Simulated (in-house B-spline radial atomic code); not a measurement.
# Ionising Fr4+ with different functionals

Computed with an all-electron radial atomic-structure program (B-spline basis): four-component Dirac-Coulomb Hamiltonian, Fermi nucleus of rms radius 5.6951 fm, spin-restricted, spherical fractional occupations for the functionals, and exact exchange of hybrids averaged over the configuration. The ionisation energy is the difference of two self-consistent energies, [Xe] 4f14 5d10 6s2 6p3 → [Xe] 4f14 5d10 6s2 6p2, without Breit or QED terms; ε is the level of the shell that loses the electron (mean over j). The electron is taken from both j subshells in proportion to 2j + 1, so the result is a j average, not the step between ground levels.

```
method                    rung  ΔSCF (eV)  -ε(6p) (eV)
 B3LYP           global hybrid          ?            ?
  PBE0           global hybrid          ?            ?
 wB97X  range-separated hybrid      53.11        51.64
 HSE06  range-separated hybrid      53.22        48.79
```

Q: What does PBE0 give?

A: ΔSCF 53.24 eV, and -ε(6p) = 49.24 eV.

Q: What does B3LYP give?

A: ΔSCF 53.33 eV, and -ε(6p) = 49.00 eV.

Q: Among the functionals, which spreads more, the ΔSCF values or the orbital energies?

A: The orbital energies: ΔSCF values span about 0.22 eV and the orbital energies 2.84 eV; here energy differences depend much less on the functional than eigenvalues do.

Q: How do they compare with the NIST value?

A: NIST lists 50 eV ± 1.9 (tabulated theory, ground level to ground level). Errors run from +3.11 to +3.33 eV; all lie within about twice that uncertainty, so the table can't rank the methods.

Cost: 4 timed runs behind this needed 4.5 to 21 s of wall time each, on one thread (processor not recorded).
